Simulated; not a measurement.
A set of 12 reactions (isomerisation), with CCSD(T)/CBS values in kJ/mol:

| reaction | ΔE |
| --- | --- |
| `C=C([SiH3])[SiH2]O` → `C=CO[SiH2][SiH3]` | 81.8 |
| `O[SiH](O)[GeH3]` → `[OH][GeH]([OH])[SiH3]` | 130.4 |
| `B[SiH2]N=C` → `CN1B[SiH2]1` | -124.4 |
| `FC(F)C(F)C(F)(F)C(F)F` → `FCC(F)(F)C(F)(F)C(F)F` | 6.3 |
| `C=C[SiH2]CN` → `CNC1C[SiH2]1` | 78.6 |
| `C/C=C(\O)[SiH3]` → `CC(C)[Si]O` | -103.7 |
| `C[Si](C)(N)O` → `CN(C)[SiH2]O` | 165.5 |
| `C=C=C(N)[SiH3]` → `NC1=C[SiH2]C1` | -112.8 |
| `N[SiH]([SiH3])[SiH3]` → `N[SiH2][SiH2][SiH3]` | -5.6 |
| `C=C([SiH3])[SiH2]O` → `C=C[SiH2]O[SiH3]` | -101.0 |
| `BN=CC` → `CN1BC1` | 91.8 |
| `C=CCN([SiH3])C(C)C` → `C=CN([SiH3])C(C)(C)C` | -26.3 |

Program: an electronic-structure code. Geometries: PBE0-D4/def2-TZVP. ΔE: electronic, gas phase. CCSD(T)/CBS adds triple-zeta CCSD(T) − MP2 to the extrapolated MP2 energy (def2 sets, frozen cores). Functionals use def2-TZVPP. B3LYP here is the variant with VWN-RPA as its local correlation; programs differ in this. For Ge outer-core shells are correlated without core-valence functions, which leaves a few kJ/mol of doubt a bond. Scalar relativity is left out up to krypton. Each species was taken in one conformer, which may not be the lowest.

Give the mean, mean absolute and largest difference (level minus CCSD(T)/CBS, kJ/mol) for: PBE-D4, B3LYP-D4, ωB97X-V, PBE, r2SCAN, PBE0, HF/def2-TZVPP, SCS-MP2/def2-TZVPP, CCSD/def2-TZVPP, CCSD(T)/def2-TZVPP, HF/def2-QZVPP, MP2/def2-QZVPP, SCS-MP2/def2-QZVPP, MP2/CBS(def2). (An estimate is asked.)

The calculation gave: 
| level | mean | mean absolute | largest |
| --- | --- | --- | --- |
| PBE-D4 | -3.5 | 9.1 | -23.8 |
| B3LYP-D4 | 2.5 | 7.0 | 19.4 |
| ωB97X-V | -3.7 | 5.7 | -13.2 |
| PBE | -3.2 | 9.5 | -27.0 |
| r2SCAN | -1.1 | 6.3 | 17.8 |
| PBE0 | -4.7 | 8.2 | -19.9 |
| HF/def2-TZVPP | 7.9 | 16.2 | 46.6 |
| SCS-MP2/def2-TZVPP | -0.8 | 3.3 | -9.8 |
| CCSD/def2-TZVPP | 0.0 | 3.1 | 8.6 |
| CCSD(T)/def2-TZVPP | -0.4 | 2.3 | -6.2 |
| HF/def2-QZVPP | 7.8 | 16.3 | 46.5 |
| MP2/def2-QZVPP | -3.1 | 5.7 | -13.0 |
| SCS-MP2/def2-QZVPP | -0.5 | 3.0 | 6.4 |
| MP2/CBS(def2) | -2.9 | 6.5 | -14.5 |

The largest T1 diagnostic in the set is 0.015, for `BN=CC` (customary mark 0.02).

CCSD(T)/CBS is a level of theory with its own doubt, and the functionals carry their triple-zeta basis error, so these figures describe this set and don't rank the functionals.

Wall times of runs on species here (10 to 23 atoms): PBE-D4/def2-TZVPP single point (23 runs), 0.95 to 9 s each on 2 to 4 threads, plus one NVIDIA H100 GPU for 5 of the runs; B3LYP-D4/def2-TZVPP single point (23 runs), 1.6 to 12 s each on 2 to 4 threads, plus one NVIDIA H100 GPU for 5 of the runs; PBE0-D4/def2-TZVP relaxation (23 runs), 10 s to 1.7 min each on 2 to 4 threads, plus one NVIDIA H100 GPU for 5 of the runs; PBE0-D4/def2-TZVP vibrational analysis (17 runs), 60 s to 6.5 min each on 2 to 4 threads, plus one NVIDIA H100 GPU for 2 of the runs. They ran on various AMD EPYC, Arm Neoverse and Intel Xeon processors (where recorded). Some hosts and some GPUs were shared, and the program was a development build.
